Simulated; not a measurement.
Ideal-gas functions of `O[SiH]([AlH2])S` at 500 K and 1 bar, from a frequency run at PBE0-D4/def2-TZVP.

Molar mass 108.17 g/mol, point group C1 (symmetry number 1), electronic degeneracy 1, moments of inertia 118.525, 197.519, 273.812 u Å². Harmonic wavenumbers (cm⁻¹, unscaled): 120, 165, 187, 293, 318, 369, 396, 428, 498, 564, 600, 703, 729, 777, 886, 921, 1909, 1935, 2219, 2707, 3912.

Use S(trans) = R[1.5 ln M + 2.5 ln T − 1.1517]; rotational temperatures θ = 24.2544 K / I; S(rot) = R[ln(√π/σ · √(T³/θAθBθC)) + 1.5]; for each mode x = 1.438777 ν̃/T, S = R[x/(eˣ − 1) − ln(1 − e⁻ˣ)] and H = RT x/(eˣ − 1); 1 cm⁻¹ = 0.0119627 kJ/mol; R = 8.31446 J/(mol·K).

Task: By hand: the entropy, in J/(mol·K).

Result: Translation 178.0. Rotation: θ = 0.2046, 0.1228, 0.0886 K, giving 120.1. Vibration, mode by mode: 17.20, 14.59, 13.57, 9.98, 9.34, 8.20, 7.66, 7.09, 6.00, 5.14, 4.74, 3.74, 3.53, 3.17, 2.47, 2.28, 0.22, 0.21, 0.10, 0.03, 0.00, in all 119.3. Electronic 0.0. Sum 417.4 J/(mol·K).

Task: By hand: H − E and G − E in kJ/mol, counted from the electronic energy.

Result: Zero-point energy ½ × 20636 × 0.0119627 = 123.4; thermal vibration 32.4; translation, rotation and pV give 4 RT = 16.6. H − E = 172.4 kJ/mol, and G − E = 172.4 − 500 × 417.4/1000 = -36.3 kJ/mol.

Vibration gives 29 % of the entropy, 17.2 J/(mol·K) of it from the mode under 150 cm⁻¹: soft modes count most, and the harmonic formula is weakest for them. The sum counts one conformer and one mirror image; others add a mixing term.

Wall-clock times of runs on this molecule (9 atoms): PBE0-D4/def2-TZVP relaxation, 51 s; PBE0-D4/def2-TZVP vibrational analysis, 2.3 min. They ran on 2 threads of Arm Neoverse V2. The hosts were shared with other jobs. The program was a development build.
